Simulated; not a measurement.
Frontier orbitals of CH7BOSi, SMILES `BOC[SiH3]`.

Charge 0, multiplicity 1. The structure was optimised at the PBE0-D4/def2-TZVP level. It is one conformer, not always the lowest. Basis def2-TZVPP, the Gaussian-basis code of the program.

| functional | HOMO (eV) | LUMO (eV) | gap (eV) |
| --- | --- | --- | --- |
| LDA (SPW92) | -7.26 | -1.73 | 5.53 |
| PBE | -7.19 | -1.47 | 5.72 |
| PBE0 | -8.53 | -0.48 | 8.05 |
| B3LYP | -8.32 | -0.72 | 7.60 |
| CAM-B3LYP | -9.93 | 0.57 | 10.50 |
| LC-ωPBE | -11.28 | 1.80 | 13.08 |
| ωB97X-V | -10.92 | 1.66 | 12.58 |
| ωB97M-V | -10.82 | 1.37 | 12.19 |
| HF | -11.71 | 2.69 | 14.40 |

Against PBE, PBE0 changes HOMO and LUMO by −1.34 and +0.99 eV, ωB97M-V by −3.63 and +2.84 eV. A gap of 5.73 eV thus becomes 12.19 eV for the same molecule, so an orbital gap means little without its functional. A positive LUMO is unbound and depends on the basis.

B3LYP here is the variant with VWN-RPA as its local correlation; programs differ in this. LC-ωPBE has ω = 0.4 bohr⁻¹.

Wall times of runs on this molecule (11 atoms): LC-wPBE/def2-TZVPP single point, 3.5 s; wB97X-V/def2-TZVPP single point, 10 s; wB97M-V/def2-TZVPP single point, 14 s; PBE0-D4/def2-TZVP vibrational analysis, 2.8 min. They ran on 2 threads of Arm Neoverse V1. The hosts were shared, so the times are rough. The program was a development build.
